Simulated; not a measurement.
`C/C=[CH]/[GeH3]` from Hartree–Fock to CCSD(T)

```json
{"atom": "C1", "x (Å)": "1.1541", "y (Å)": "1.7715", "z (Å)": "0.1178"}
{"atom": "C2", "x (Å)": "0.6377", "y (Å)": "0.3745", "z (Å)": "0.1720"}
{"atom": "C3", "x (Å)": "-0.5754", "y (Å)": "-0.0136", "z (Å)": "-0.2118"}
{"atom": "Ge4", "x (Å)": "-1.1765", "y (Å)": "-1.8478", "z (Å)": "-0.1129"}
{"atom": "H5", "x (Å)": "2.0509", "y (Å)": "1.8309", "z (Å)": "-0.5073"}
{"atom": "H6", "x (Å)": "1.4459", "y (Å)": "2.1174", "z (Å)": "1.1146"}
{"atom": "H7", "x (Å)": "0.4078", "y (Å)": "2.4600", "z (Å)": "-0.2822"}
{"atom": "H8", "x (Å)": "1.3331", "y (Å)": "-0.3688", "z (Å)": "0.5628"}
{"atom": "H9", "x (Å)": "-1.2625", "y (Å)": "0.7368", "z (Å)": "-0.6007"}
{"atom": "H10", "x (Å)": "-2.4156", "y (Å)": "-1.9737", "z (Å)": "0.7932"}
{"atom": "H11", "x (Å)": "-0.0383", "y (Å)": "-2.7093", "z (Å)": "0.4614"}
{"atom": "H12", "x (Å)": "-1.5612", "y (Å)": "-2.3779", "z (Å)": "-1.5068"}
```

The species carries charge 0 and has multiplicity 1. Correlated methods include outer-core shells of Ge, which these sets cover unevenly. Scalar relativity is left out up to krypton. The structure was optimised at the PBE0-D4/def2-TZVP level. Frozen core, restricted reference, the Gaussian-basis code of the program.

| basis | HF (Eh) | MP2 corr. |
| --- | --- | --- |
| def2-SVP | -2193.25152 | -0.64924 |
| def2-TZVPP | -2193.64475 | -0.76760 |
| def2-QZVPP | -2193.69227 | -1.06269 |

Estimate the CCSD correlation energy and the (T) correction in each basis where they were run (hartree).


```
     basis  CCSD corr.       (T)
  def2-SVP    -0.69565  -0.02250
def2-TZVPP    -0.80931  -0.03275
```

Wall times of runs on this molecule (12 atoms): PBE0-D4/def2-SVP single point, 1.2 s; PBE0-D4/def2-TZVPP single point, 4.1 s; PBE0-D4/def2-QZVPP single point, 9 s; PBE0-D4/def2-TZVP relaxation, 27 s; PBE0-D4/def2-TZVP vibrational analysis, 2.7 min; CCSD(T)/def2-TZVPP single point, 3.6 min. They ran on 4 threads of Arm Neoverse V1. The hosts were shared with other jobs. The program was a development build.
